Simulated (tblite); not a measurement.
CH10BN3Si2.
Atom-mapped SMILES: `[N:1]#[C:2][B@@H-:3]([NH3+:4])[N:5]([SiH3:6])[SiH3:7]` (hydrogens: H8 on B3; H9, H10, H11 on N4; H12, H13, H14 on Si6; H15, H16, H17 on Si7)
Bond orders are those of one Lewis drawing.

Computed with GFN2-xTB (tblite), gas phase: Langevin dynamics at 300 K from the optimised GFN2-xTB geometry, time step 0.5 fs, friction 0.01 fs⁻¹, 2000 steps. The instantaneous temperature is 2·E(kin)/(3Nk) with all 3N coordinates.

```csv
t (fs),T (K),E(pot) above start (eV),N1≡C2 (Å),C2–B3 (Å),B3–N4 (Å),B3–N5 (Å),N5–Si6 (Å),B3–H8 (Å),C2–B3–N5–Si6 (°)
0,259,0.000,1.149,1.553,1.680,1.513,1.733,1.189,-31
50,316,0.476,1.139,1.558,1.692,1.501,1.792,1.274,-39
100,290,0.373,1.153,1.519,1.641,1.508,1.713,1.150,-30
150,342,0.541,1.161,1.576,1.697,1.512,1.718,1.309,-27
200,287,0.722,1.149,1.589,1.705,1.508,1.772,1.160,-10
250,421,0.500,1.157,1.562,1.891,1.523,1.696,1.182,-2
300,348,0.797,1.149,1.566,1.651,1.494,1.741,1.258,-15
350,345,0.473,1.151,1.525,1.923,1.501,1.714,1.204,-23
400,310,0.727,1.154,1.599,1.623,1.566,1.784,1.169,-10
450,381,0.393,1.163,1.544,1.758,1.534,1.731,1.176,-10
500,379,0.548,1.145,1.574,1.740,1.474,1.771,1.216,-18
550,384,0.655,1.155,1.554,1.683,1.529,1.706,1.196,-25
600,210,0.509,1.141,1.536,1.875,1.462,1.749,1.221,-13
650,305,0.383,1.167,1.530,1.796,1.484,1.754,1.161,-17
700,258,0.399,1.155,1.549,1.677,1.504,1.746,1.167,-13
750,166,0.680,1.157,1.596,1.723,1.533,1.820,1.273,-13
800,306,0.477,1.144,1.536,1.656,1.520,1.751,1.128,-30
850,356,0.632,1.155,1.545,1.647,1.546,1.697,1.237,-41
900,376,0.609,1.161,1.573,1.779,1.471,1.727,1.234,-29
950,330,0.521,1.145,1.565,1.787,1.495,1.690,1.179,-15
1000,301,0.626,1.160,1.565,1.772,1.478,1.765,1.166,-20
```

Problem. From 500 fs on, how do temperature and potential energy compare with equipartition?

Solution. The mean temperature of these 11 frames is 306 K against the target 300 K, and the mean potential energy 0.55 eV against 45 × kT/2 = 0.58 eV for 45 classical harmonic modes. For 17 atoms in a canonical ensemble the temperature itself scatters by T·√(2/(3N)) = 59 K; here its standard deviation is 68 K. The whole run lasts only 10 friction times of 100 fs, so these averages carry a wide statistical error.

Problem. What are the kinetic and total energies of the listed frame with the highest potential energy?

Solution. The one at 300 fs, 0.797 eV above the start. Its kinetic energy is 3NkT/2 = 0.764 eV at 348 K, so the sum is 1.56 eV; over the listed frames the sum runs from 0.57 to 1.56 eV, since the thermostat adds and removes energy.

Problem. How much do the listed bonds fluctuate from 500 fs on?

Solution. 
```tsv
bond	at the start (Å)	mean (Å)	standard deviation (Å)
N1≡C2	1.149	1.153	0.008
C2–B3	1.553	1.557	0.019
B3–N4	1.680	1.739	0.067
B3–N5	1.513	1.500	0.027
N5–Si6	1.733	1.743	0.036
B3–H8	1.189	1.198	0.040
```

The motion is classical and holds no zero-point motion.

What follows is the cost of the whole dynamics run. Time: 18 s wall; peak memory 0.18 GiB. Hardware: Intel Xeon Platinum 8488C, one thread, no GPU, shared host with 192 logical CPUs at a one-minute load of 90.
